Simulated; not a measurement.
Ac LXXXV, configuration [He] 2s2 2p1 (the NIST ground configuration).

Calculated with a radial shooting solver on a logarithmic mesh with Libxc functionals: scalar-relativistic Kohn-Sham, r2SCAN, spin-polarised, spherical densities, finite nucleus; open shells are filled with parallel spins first (spin-orbit coupling, left out, can overturn this in heavy ions); meta-GGA in the generalised Kohn-Sham scheme; Fermi nuclear charge, rms radius 5.6697 fm.

Energy parts (hartree):
part                       energy
total                 -12116.2294
kinetic                15445.3519
electron-nucleus      -27802.2159
Hartree                  341.5706
exchange-correlation    -100.9360

Orbitals (lengths in bohr, moments of r in powers of bohr; r(90%) holds 90 % of the orbital's charge):
orbital  occ.  eigenvalue (hartree)      <r>      <r^2>       <r^4>  r(90%)
1s up       1             -4340.940  0.01429  0.0002853   2.296e-07  0.0264
1s down     1             -4339.543  0.01428  0.0002851   2.292e-07  0.0263
2s up       1             -1081.386  0.05826   0.004024  0.00002779  0.0905
2s down     1             -1078.891  0.05832   0.004032  0.00002791  0.0906
2p up       1             -969.9485  0.05321   0.003447  0.00002310  0.0864
2p down     0             -967.1123  0.05329   0.003457  0.00002325  0.0866
3s up       0             -454.2602   0.1381    0.02180   0.0006960   0.201
3s down     0             -452.1976   0.1374    0.02160   0.0006857   0.200
3p up       0             -421.6432   0.1369    0.02172   0.0007141   0.203
3p down     0             -419.3768   0.1362    0.02151   0.0007029   0.202
3d up       0             -403.1734   0.1196    0.01643   0.0004415   0.181
3d down     0             -401.4837   0.1189    0.01625   0.0004322   0.180

The highest occupied level is 2p up at -26394 eV. Spin moment in Bohr magnetons: 1. The electron density at the nucleus is 5.166e+06 e/bohr^3 (large components only). The density falls to 0.001 e/bohr^3 at r = 0.24 bohr. Summed over all electrons, <r^2> = 0.01207 bohr^2, which gives a Langevin (diamagnetic) susceptibility term of -0.00956 x 10^-6 cm^3/mol. For comparison, the ionisation energy in NIST's Atomic Spectra Database is 29160 eV (theoretical). In exact Kohn-Sham theory the highest level is minus the ionisation energy, but local and semilocal functionals leave it too shallow, through self-interaction and a potential that decays too fast; potentials with the right tail come closer. The spin density at the nucleus is -182 e/bohr^3 (1s -1383, 2s 1201).

The run behind this needed 0.08 s on one thread (processor not recorded).
